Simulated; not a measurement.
System: AlOBrH$_{2}$, charge 0, singlet. AlOBrH2 (SMILES [OH][AlH][Br]).
B3LYP-D3(BJ)/def2-TZVP minimum from the program:
```xyz
5

Al    -0.5420    -1.1202    -0.1177
H     -1.7593    -1.5892    -0.9693
Br     0.1629     1.0324    -0.1642
O      0.2609    -2.2424     0.8546
H      1.0166    -2.0424     1.4093
```
Charge 0, spin multiplicity 1.

Total energies in def2-TZVPP, 18 correlated electrons, 20 frozen orbitals. UHF or UKS for unpaired electrons; spin-orbit terms are left out. Cores are frozen in correlated methods (noble-gas shells, and filled d and f shells in the p block). No relativity. Spin-orbit terms, left out, reach several kcal/mol for Br and I, and more for heavier atoms.

```
method    program  energy (Eh)  minus CCSDT(Q) (mEh)
--------  -------  -----------  --------------------
HF        unnamed  -2890.53712                522.38
MP2       unnamed  -2891.01584                 43.65
CCSD      unnamed  -2891.04004                 19.46
CCSD(T)   unnamed  -2891.05796                  1.54
CCSDT(Q)  unnamed  -2891.05949                  0.00
```

Rough core times of the program's runs on a shared machine: CCSD(T) under 20 s, CCSDT(Q) 70 min.
